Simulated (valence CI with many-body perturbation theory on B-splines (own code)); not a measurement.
Rn⁸⁰⁺: E2, E3, M2 decay

Method: valence CI with perturbative core correlation (CI+MBPT): four valence electrons over a frozen Dirac-Fock core [He], radial functions for each j: 11 s, 11 p, 10 d, 8 f, 5 g, 2 h, with the one-electron correlation potential Σ1 (screened to all orders), the two-electron term Σ2, the three-electron term Σ3, Breit, model QED; selected single and double excitations, second order for the rest, scaled by the run's own slope (own B-spline code, finite nucleus).

The last digits are not significant, and no measured levels were compared; by estimate large intervals hold to a few tenths of a per cent, small ones and those within an open d or f shell to about a per cent. Among the levels kept, up to 1100 cm⁻¹ of a level comes from second order outside the variational space, and about a tenth of that is noise between levels of different J, which matters for small intervals.

Lines 51 to 86 of 86 in falling wavelength, among levels below 21711 eV, chosen from the decays that carry over 1 % of a level's rate. Wavelengths and rates use the calculated energies. Electric multipoles are in the length gauge, E1 and E2 with the static RPA response of the core. Weak lines are less certain than strong ones. Lines between different terms over intervals too small for the method are left out, as are lines whose strength nearly cancels. The highest levels of a list are the least certain.

Levels are named by their leading jj configuration (3d3/2^4 stands for four electrons in 3d with j = 3/2), which in mixed levels can hold well under half, so a name can repeat and another be missing. Letters in brackets count levels of one name in rising energy.

```
λ vac (Å)                           Upper                   Lower  Type   A (s⁻¹)  Branch %
   0.7750          (2s^2 2p3/2 3p3/2) J=1  (2s^2 2p1/2 2p3/2) J=1    E2  4.70e+11       1.8
   0.7741          (2s^2 2p3/2 3p3/2) J=2  (2s^2 2p1/2 2p3/2) J=2    E2  3.27e+12      13.1
   0.7732          (2s^2 2p3/2 3p3/2) J=2  (2s^2 2p1/2 2p3/2) J=1    E2  1.41e+12       5.7
   0.7724          (2s^2 2p3/2 3p3/2) J=0  (2s^2 2p1/2 2p3/2) J=2    E2  4.60e+12      14.8
   0.7648      (2s 2p1/2 2p3/2 3d5/2) J=5  (2s 2p1/2^2 2p3/2) J=2    E3  4.97e+10       9.6
   0.7619      (2s 2p1/2 2p3/2 3p3/2) J=4  (2s^2 2p1/2 2p3/2) J=2    M2  2.59e+11       3.4
   0.7575       (2p1/2^2 2p3/2 3d3/2) J=2  (2s 2p1/2^2 2p3/2) J=1    E2  9.35e+12       2.3
   0.7574  (2s 2p1/2 2p3/2 3d3/2) J=3 [a]  (2s^2 2p1/2 2p3/2) J=1    E2  1.31e+13       1.4
   0.7571       (2p1/2^2 2p3/2 3d3/2) J=3  (2s 2p1/2^2 2p3/2) J=1    E2  1.45e+13       7.6
   0.7566      (2s 2p1/2 2p3/2 3d3/2) J=4  (2s^2 2p1/2 2p3/2) J=2    E2  1.81e+13      17.1
   0.7562          (2s 2p1/2^2 3d3/2) J=2      (2s^2 2p1/2^2) J=0    E2  1.92e+13       3.6
   0.7526  (2s 2p1/2 2p3/2 3d3/2) J=2 [c]  (2s^2 2p1/2 2p3/2) J=2    E2  4.87e+12       1.1
   0.7525       (2p1/2^2 2p3/2 3d3/2) J=2  (2s 2p1/2^2 2p3/2) J=2    E2  1.86e+13       4.6
   0.7525  (2s 2p1/2 2p3/2 3d3/2) J=3 [c]  (2s^2 2p1/2 2p3/2) J=2    E2  8.60e+12       3.1
   0.7521       (2p1/2^2 2p3/2 3d3/2) J=3  (2s 2p1/2^2 2p3/2) J=2    E2  1.32e+13       6.9
   0.7519       (2p1/2^2 2p3/2 3d3/2) J=1  (2s 2p1/2^2 2p3/2) J=2    E2  2.55e+13       2.8
   0.7518  (2s 2p1/2 2p3/2 3d3/2) J=2 [c]  (2s^2 2p1/2 2p3/2) J=1    E2  7.47e+12       1.6
   0.7517  (2s 2p1/2 2p3/2 3d3/2) J=3 [c]  (2s^2 2p1/2 2p3/2) J=1    E2  3.04e+12       1.1
   0.7515       (2p1/2^2 2p3/2 3d3/2) J=0  (2s 2p1/2^2 2p3/2) J=2    E2  2.80e+13      27.7
   0.7514  (2s 2p1/2 2p3/2 3d3/2) J=1 [c]  (2s^2 2p1/2 2p3/2) J=1    E2  1.40e+13       1.4
   0.7495  (2s 2p1/2 2p3/2 3d5/2) J=4 [a]  (2s^2 2p1/2 2p3/2) J=2    E2  1.41e+12       1.9
   0.7461  (2s 2p1/2 2p3/2 3d5/2) J=1 [a]  (2s^2 2p1/2 2p3/2) J=1    E2  3.43e+13       1.2
   0.7457  (2s 2p1/2 2p3/2 3d5/2) J=2 [b]  (2s^2 2p1/2 2p3/2) J=2    E2  3.25e+13       1.3
   0.7455          (2s 2p1/2^2 3d5/2) J=2      (2s^2 2p1/2^2) J=0    E2  3.65e+13       1.3
   0.7450  (2s 2p1/2 2p3/2 3d5/2) J=1 [b]  (2s^2 2p1/2 2p3/2) J=2    E2  3.65e+13       1.3
   0.7446      (2s 2p1/2 2p3/2 3d5/2) J=0  (2s^2 2p1/2 2p3/2) J=2    E2  3.69e+13       1.2
   0.7431       (2p1/2^2 2p3/2 3d5/2) J=4  (2s 2p1/2^2 2p3/2) J=2    E2  2.89e+13      43.7
   0.7426  (2s 2p1/2 2p3/2 3d5/2) J=4 [c]  (2s^2 2p1/2 2p3/2) J=2    E2  2.00e+13       1.9
   0.7421  (2s 2p1/2 2p3/2 3d5/2) J=3 [c]  (2s^2 2p1/2 2p3/2) J=1    E2  1.93e+13       2.5
   0.7173          (2s^2 2p1/2 4p1/2) J=0  (2s^2 2p1/2 2p3/2) J=2    E2  2.16e+12       1.0
   0.7008          (2s 2p1/2^2 4f7/2) J=3  (2s 2p1/2^2 2p3/2) J=1    E2  1.43e+13       2.3
   0.6966          (2s 2p1/2^2 4f7/2) J=4  (2s 2p1/2^2 2p3/2) J=2    E2  1.56e+13       2.5
   0.6959          (2s^2 2p1/2 4f7/2) J=4  (2s^2 2p1/2 2p3/2) J=2    E2  1.57e+13       2.5
   0.6952          (2s^2 2p1/2 4f7/2) J=3  (2s^2 2p1/2 2p3/2) J=1    E2  1.36e+13       2.2
   0.6043          (2s^2 2p1/2 4p3/2) J=2      (2s^2 2p1/2^2) J=0    E2  1.59e+12       1.4
   0.6001          (2s^2 2p1/2 4f5/2) J=2      (2s^2 2p1/2^2) J=0    E2  1.53e+13       2.3
```

Time and hardware: the run behind this needed 1.8 min on one thread of Arm Neoverse V1. The host was shared with other jobs, which can slow a run.
